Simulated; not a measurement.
Consider the substitution at a C–Zn bond: `C#[C][ZnH]` + `CC=N` → `C#C/N=C\C` + `[ZnH2]`.

Gas-phase electronic energies from the program, PBE0-D4/def2-TZVP geometries. CCSD(T)/CBS is the MP2 limit (def2-TZVPP, def2-QZVPP) plus CCSD(T) − MP2 in def2-TZVPP, frozen cores. Functionals use def2-TZVPP. HSE06 is defined as in plane-wave codes. Scalar relativity is left out up to krypton. Each species was taken in one conformer, which may not be the lowest.

```tsv
level	ΔE (kcal/mol)	difference from CCSD(T)/CBS
PBE-D4	15.2	-8.0
BLYP-D4	16.0	-7.2
B97M-V	16.2	-7.0
HSE06-D4	17.2	-6.0
ωB97M-V	21.5	-1.7
PBE-QIDH	21.1	-2.1
PBE0	17.9	-5.3
r2SCANh	18.4	-4.8
LC-ωPBE	20.8	-2.4
RPA@PBE/def2-TZVPP	24.6	1.4
MP2/def2-SVP	21.4	-1.8
CCSD(T)/def2-SVP	21.6	-1.6
SCS-MP2/def2-TZVPP	24.4	1.2
SCS-MP2/def2-QZVPP	24.0	0.8
MP2/CBS(def2)	23.1	-0.1
CCSD/CBS(def2)	23.9	0.7
CCSD(T)/CBS	23.2	0
```

Largest T1 diagnostic among the species: 0.016.

From BLYP to BHLYP (50 % exact exchange), in def2-TZVPP and without D4, ΔE moves by +3.0 kcal/mol. Leaving LDA and LC-ωPBE aside and taking each functional with its dispersion term where it has one, the values, not all of them listed here, spread over 6.7 kcal/mol, from revPBE-D4 to ωB97M-V. LDA lies −4.5 kcal/mol from PBE without D4. The D4 term adds −1.2 kcal/mol with B3LYP and −0.7 kcal/mol with PBE0; it sums over pairs of atoms, weighted by their polarisabilities, and B3LYP, whose exchange is more repulsive, gets the larger term.

B3LYP here is the variant with VWN-RPA as its local correlation; programs differ in this.

Wall times of runs on species here (3 to 10 atoms): revPBE-D4/def2-TZVPP single point (4 runs), 0.65 to 2.3 s each; LC-wPBE/def2-TZVPP single point (3 runs), 1.6 to 2.8 s each; wB97M-V/def2-TZVPP single point (4 runs), 2.7 to 11 s each; CCSD(T)/def2-TZVPP single point (2 runs), 12 s to 2 min each. They ran on 2 threads of Arm Neoverse V2 or Intel Xeon Platinum 8488C (where recorded). Some hosts were shared, so the times are rough. The program was a development build.
